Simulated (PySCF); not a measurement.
**Spinor energies of Np⁵⁰⁺ (neptunium, charge +50)**

Start: [Kr] 4d7; 4d3/2 filled at m_j = -3/2, -1/2, +1/2, +3/2; 4d5/2 filled at m_j = +1/2, +3/2, +5/2. Calculated with PySCF 2.14 in an uncontracted even-tempered set (16 s from 7.4 bohr⁻², ratio 2.8; 14 p from 9.6 bohr⁻², ratio 2.8; 9 d from 9.6 bohr⁻², ratio 2.8; 3 f from 40 bohr⁻², ratio 3): generalised Hartree-Fock with the X2C-1e Hamiltonian and a Gaussian nucleus; one run each with spin-orbit coupling (SO) switched off, then screened by Boettger's factors.

| spinor shell | electrons | ε, spin-free (eV) | ε, screened SO (eV) | weight of nominal j (screened SO) | rms radius, screened SO (bohr) |
| --- | --- | --- | --- | --- | --- |
| 1s1/2 | 2 | -121919.8 | -121832.9 | 1.000 | 0.0150 |
| 2s1/2 | 2 | -25095.6 | -25066.5 | 1.000 | 0.0609 |
| 2p1/2 | 2 | -21263.9 | -24250.0 | 1.000 | 0.0510 |
| 2p3/2 | 4 | -21263.9 | -20206.1 | 1.000 | 0.0606 |
| 3s1/2 | 2 | -8249.9 | -8239.3 | 1.000 | 0.154 |
| 3p1/2 | 2 | -7165.7 | -7872.9 | 1.000 | 0.146 |
| 3p3/2 | 4 | -7165.7 | -6905.0 | 1.000 | 0.165 |
| 3d3/2 | 4 | -6230.1 | -6345.5 | 1.000 | 0.142 |
| 3d5/2 | 6 | -6230.1 | -6144.9 | 1.000 | 0.147 |
| 4s1/2 | 2 | -3680.0 | -3676.0 | 1.000 | 0.320 |
| 4p1/2 | 2 | -3282.7 | -3518.2 | 1.000 | 0.317 |
| 4p3/2 | 4 | -3282.7 | -3193.7 | 1.000 | 0.351 |
| 4d3/2 | 4 | -2924.5 | -2958.3 | 0.997 | 0.332 |
| 4d5/2 | 3 | -2924.5 | -2897.1 | 0.998 | 0.340 |

```tsv
quantity	spin-free	screened SO
E (hartree)	-26972.26576	-27066.14269
M_J	9/2	9/2
⟨J²⟩	24.751	24.751
⟨L²⟩	12.000	16.558
⟨S²⟩	3.750	2.620
```

Each row is a mean over spinors that exchange with the open shell spreads.

Breit and QED terms are absent; they matter most for the inner s and p1/2 levels.

Densities and radii are taken from the X2C orbitals without a picture-change correction, which distorts them close to the nucleus.

Without spin-orbit coupling the j labels of p, d and f shells carry no meaning; the spin-free column gives the mean over the occupied spinors of each nl shell.

Timing: of two timed runs behind this, the shorter needed 8.2 s of wall time and the longer 20 s, on one thread of Arm Neoverse V1. The hosts were shared, so the times are rough. Work shared with other runs, such as the integrals, isn't counted.
